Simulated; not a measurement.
```yaml
crystal:
  periodic: [false, false, false]
  atoms:
    - {symbol: Al, position_ang: [-0.046173, 1.181121, -0.767171]}
    - {symbol: O, position_ang: [-0.335582, -0.540992, -1.101366]}
    - {symbol: C, position_ang: [0.177886, -1.232250, -0.014729]}
    - {symbol: Se, position_ang: [0.506554, 0.089334, 1.580892]}
    - {symbol: H, position_ang: [1.282916, 1.811257, -1.309524]}
    - {symbol: H, position_ang: [-1.386183, 2.188473, -0.572864]}
    - {symbol: H, position_ang: [-0.502790, -2.018771, 0.353891]}
    - {symbol: H, position_ang: [1.178538, -1.601833, -0.253193]}
    - {symbol: H, position_ang: [-0.872483, 0.068545, 1.931472]}
basis:
  gaussian: {orbitals: aug-pcseg-2}
magnetization: {spin_polarized: true, initial_magnetization: 1}
hamiltonian: {xc: {name: r2SCAN}, dispersion: rvv10}
output: {forces: true}
```

```sh
$ dft run in.yaml --threads 4 --pin off --events-out ev --progress --plain --max-ram 10444MiB
```

Shortened log:

```
Error: a molecule whose nuclei and cores have a total charge of 66 cannot have a net charge of 0 together with 1 unpaired electrons
```

Task: What is wrong with this run?

Result: The number of unpaired electrons doesn't fit the electron count. The program refused the input.
